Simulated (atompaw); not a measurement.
terbium (Tb): PAW (atompaw) pseudisation with PBEsol, scalar-relativistic reference atom.

```
Element                 : Tb
Generator               : atompaw 4.2.0.5
Type                    : PAW
Functional              : PBEsol
Relativity              : scalar-relativistic
Frozen core             : [Kr] 4d10 4f8
Valence charge          : 11
Reference configuration : 5s2 5p6 5d1 6s2 6p0
Partial waves           : 5s (bound): rc 2.20 bohr; 6s (bound): rc 1.95 bohr; 5p (bound): rc 1.70 bohr; 6p (bound, empty): rc 3.00 bohr; 5d (bound): rc 3.00 bohr; 5d channel at 2.55 Ry: rc 3.00 bohr
Local potential         : troulliermartins scheme with l = 3 at -0.5 Ry, radius 2.20 bohr
Core correction         : smooth core density matched at 2.60 bohr
Augmentation charge     : besselshape compensation charge, radius 2.75 bohr; PAW radius 3.00 bohr; waves and projectors: custom polynom vanderbiltortho
```

(1) Does the generator finish with these settings?

Results:

(1) No. atompaw 4.2.0.5 stopped with "atompaw: The overlap operator has at least one negative eigenvalue!": the overlap operator built from these waves and projectors is not positive definite.

Run time: the atompaw run behind this lasted 8.2 s of wall time on one thread (processor not recorded).
